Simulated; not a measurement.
Reactions of ClFH2SeSn (`[F][SnH]([Cl])[SeH]`).

Isolated molecules relaxed with PBE0-D4/def2-TZVP; ΔE leaves out vibrations. CBS: MP2 limit from def2 TZ/QZ plus the TZ coupled-cluster correction, frozen cores. This one scheme is used for every species, atoms too. For atomizations the MP2-based limit and the directly extrapolated one differ by several kJ/mol either way, and by 10 to 25 for some Ge, Se and Sn compounds, so smaller differences from it don't rank the levels. DFT in def2-TZVPP. Open shells (•) are unrestricted, without spin–orbit coupling. Spin–orbit coupling would lower the free atoms: a little for Cl, F; clearly for Se; strongly for Sn. def2 core potentials past Kr. Bonds to Br, In, Se, Sn are less sure, by a few kJ/mol each and by 10 to 20 or more in all where they break to atoms, as the def2 sets lack core-valence functions. Scalar relativity is left out up to krypton. One conformer a species, not always the lowest.

```csv
reaction,CCSD/CBS(def2) (eV),PBE-D4 (eV),MP2/CBS(def2) (eV),CCSD(T)/CBS(def2) (eV)
`[F][SnH]([Cl])[SeH]` + H₂ → `[Cl][SnH2][SeH]` + H–F,0.33,0.42,0.41,0.37
`[F][SnH]([Cl])[SeH]` + `F[C](F)F`• → `[F][Sn]([Cl])[SeH]`• + `FC(F)F`,-1.71,-1.87,-1.75,-1.73
`[F][SnH]([Cl])[SeH]` + `[CH3][In]([Cl])[Br]` → `[CH3][SnH]([F])[SeH]` + `[Cl][In]([Cl])[Br]`,-0.15,-0.07,-0.12,-0.14
`[F][SnH]([Cl])[SeH]` → H• + `[F][Sn]([Cl])[SeH]`•,3.24,2.78,3.15,3.23
`[F][SnH]([Cl])[SeH]` + HCl → `[F][SnH]([Cl])[Cl]` + H₂Se,-0.03,-0.01,0.01,-0.02
`[F][SnH]([Cl])[SeH]` + HCl → `[Cl][SnH]([Cl])[SeH]` + H–F,-0.37,-0.31,-0.44,-0.37
`[F][SnH]([Cl])[SeH]` + `OC(F)(F)F` → `[F][SnH]([Cl])[O]C(F)(F)F` + H₂Se,0.55,0.61,0.61,0.55
`[F][SnH]([Cl])[SeH]` → Cl• + `[F][SnH][SeH]`•,3.96,3.82,4.29,4.05
`[F][SnH]([Cl])[SeH]` + CH₄ → `[CH3][SnH]([F])[SeH]` + HCl,1.02,1.05,1.03,1.02
`[F][SnH]([Cl])[SeH]` → Cl• + F• + 2 H• + Se• + Sn•,16.62,16.95,17.33,17.03
```

Largest T1 diagnostic: 0.016, for `[F][Sn]([Cl])[SeH]`•.

Wall-clock times of runs on species here (2 to 9 atoms): PBE-D4/def2-TZVPP single point (18 runs), 0.1 to 7.5 s each on 2 to 4 threads, plus one NVIDIA H100 GPU for one of the runs; PBE0-D4/def2-TZVP vibrational analysis (17 runs), 0.15 s to 3.6 min each on 2 to 4 threads, plus one NVIDIA H100 GPU for one of the runs. They ran on various AMD EPYC, Arm Neoverse and Intel Xeon processors (where recorded). Some hosts and some GPUs were shared, so the times are rough. The program was a development build.
